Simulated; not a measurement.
`Fc1c(F)c(F)c(F)c(F)c1F` and `Fc1c(F)c(F)c(Cl)c(F)c1F` differ in one atom or group.

PBE0-D4/def2-TZVP geometries, multiplicity 1.

```
                                          property  `Fc1c(F)c(F)c(F)c(F)c1F`
             LUMO energy (ωB97M-V/def2-TZVPP) / eV                      1.23
size of the dipole moment (ωB97M-V/def2-TZVPP) / D                      0.00
               HOMO–LUMO gap (PBE/def2-TZVPP) / eV                      4.67
                 LUMO energy (PBE/def2-TZVPP) / eV                     -1.91
                 HOMO energy (PBE/def2-TZVPP) / eV                     -6.59
  size of the dipole moment (B3LYP/def2-TZVPP) / D                      0.00
```

Problem. Give the same properties after the change, and the shifts. (Best estimate.)

Solution. Computed: 
| property | `Fc1c(F)c(F)c(Cl)c(F)c1F` | shift |
| --- | --- | --- |
| LUMO energy (ωB97M-V/def2-TZVPP) / eV | 0.91 | -0.32 |
| size of the dipole moment (ωB97M-V/def2-TZVPP) / D | 0.29 | 0.29 |
| HOMO–LUMO gap (PBE/def2-TZVPP) / eV | 4.59 | -0.08 |
| LUMO energy (PBE/def2-TZVPP) / eV | -1.94 | -0.03 |
| HOMO energy (PBE/def2-TZVPP) / eV | -6.53 | 0.06 |
| size of the dipole moment (B3LYP/def2-TZVPP) / D | 0.33 | 0.33 |

With PBE0 the HOMO rises by 0.13 eV and the LUMO falls by 0.28 eV, so the gap narrows by about 0.41 eV. PBE moves the HOMO by 0.06 eV and ωB97M-V by 0.17 eV.

Positive LUMOs are unbound, so they and the gaps depend on the basis.

B3LYP here is the variant with VWN-RPA as its local correlation; programs differ in this.

Wall times of runs on species here (12 atoms): PBE0-D4/def2-TZVPP single point (2 runs), 2.1 to 2.3 s each; B97M-V/def2-TZVPP single point (2 runs), 2.8 to 3.4 s each; wB97M-V/def2-TZVPP single point (2 runs), 3.2 to 4.6 s each; PBE0-D4/def2-TZVP relaxation (2 runs), 8 to 10 s each; PBE0-D4/def2-TZVP vibrational analysis (2 runs), 40 s to 2.8 min each. They ran on one NVIDIA H100 GPU, with 2 to 4 threads of AMD EPYC 7R13. The hosts and some GPUs were shared with other jobs. The program was a development build.
